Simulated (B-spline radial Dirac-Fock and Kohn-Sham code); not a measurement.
## Photoemission from Pa³⁺ at Mg Kα (1253.6 eV), detector at θ = 54.7°, φ = 0°

System: the Pa³⁺ ion in the configuration [Rn] 5f2. Level of theory: Dirac-Hartree-Slater photoionisation with a Latter tail; cross sections with all multipoles, angular parameters from the dipole term and its interference with E2; an atomic code on a B-spline grid. Thresholds are orbital energies of the model. For linearly polarised light dσ/dΩ = σ/(4π) [1 + β P₂(cos θ) + (δ + γ cos²θ) sin θ cos φ], with θ from the polarisation vector and φ the angle between the beam and the projection of the electron momentum on the plane normal to the polarisation. The dipole factor is 1 + βP₂ and the non-dipole term is the rest of the bracket. Open shells are filled statistically over j.

The run's input, task.json:

```json
{"items": [{
  "Z": 91,
  "q": 3,
  "cfg": [[1, 0, 2], [2, 0, 2], [2, 1, 6], [3, 0, 2], [3, 1, 6], [3, 2, 10], [4, 0, 2], [4, 1, 6], [4, 2, 10], [4, 3, 14], [5, 0, 2], [5, 1, 6], [5, 2, 10], [5, 3, 2], [6, 0, 2], [6, 1, 6]],
  "A": 231,
  "rrms": 5.6995,
  "do": "xps",
  "hv": [59.6, 67.1, 95.5, 102.0, 150, 174.0, 191.0, 200, 232.0, 293.0, 392.0, 647.0, 663.0, 703.0, 836.0, 927.0, 1000, 1190.0, 1253.6, 2000, 2400.0, 2600.0, 2960.0, 2984.4, 3860.0, 5414.7, 7100.0, 9251.7, 10300.0, 12600.0]
}]}
```

Run with: `python xray2_run.py task.json out`

| subshell | threshold (eV) | σ (kb) | β | γ | δ | dipole factor | non-dipole term | dσ/dΩ (kb/sr) |
| --- | --- | --- | --- | --- | --- | --- | --- | --- |
| 4p1/2 | 1234.4 | 24.6 | -0.73 | -0.61 | 0.249 | 0.999 | +0.038 | 2.03 |
| 4p3/2 | 1014.3 | 127 | 0.47 | 0.14 | 0.127 | 1.000 | +0.142 | 11.5 |
| 4d3/2 | 767.4 | 181 | 0.38 | 0.18 | 0.099 | 1.000 | +0.131 | 16.3 |
| 4d5/2 | 726.5 | 281 | 0.73 | 0.22 | 0.067 | 1.001 | +0.115 | 25.0 |
| 4f5/2 | 400.9 | 431 | 0.85 | 0.00 | 0.043 | 1.001 | +0.035 | 35.5 |
| 4f7/2 | 390.2 | 552 | 0.87 | 0.00 | 0.044 | 1.001 | +0.037 | 45.6 |
| 5s | 328.9 | 12.6 | 1.63 | 0.65 | 0.002 | 1.001 | +0.177 | 1.18 |
| 5p1/2 | 269.6 | 10.9 | 1.26 | 0.59 | 0.007 | 1.001 | +0.167 | 1.02 |
| 5p3/2 | 217.6 | 37.6 | 1.23 | 0.34 | 0.009 | 1.001 | +0.099 | 3.29 |
| 5d3/2 | 129.6 | 39.3 | 0.97 | 0.12 | 0.002 | 1.001 | +0.033 | 3.24 |
| 5d5/2 | 121.8 | 58.5 | 1.21 | 0.08 | 0.002 | 1.001 | +0.023 | 4.77 |
| 5f5/2 | 30.74 | 4.40 | 1.03 | 0.04 | 0.041 | 1.001 | +0.045 | 0.366 |
| 5f7/2 | 29.85 | 5.54 | 1.04 | 0.05 | 0.042 | 1.001 | +0.048 | 0.462 |
| 6s | 73.33 | 2.89 | 1.67 | 0.59 | 0.001 | 1.001 | +0.161 | 0.267 |
| 6p1/2 | 55.73 | 2.20 | 1.37 | 0.56 | -0.004 | 1.001 | +0.149 | 0.202 |
| 6p3/2 | 46.59 | 6.75 | 1.31 | 0.31 | 0.002 | 1.001 | +0.087 | 0.584 |

Values without a named source are computed, but for edge energies of neutral atoms, which are taken from tables.
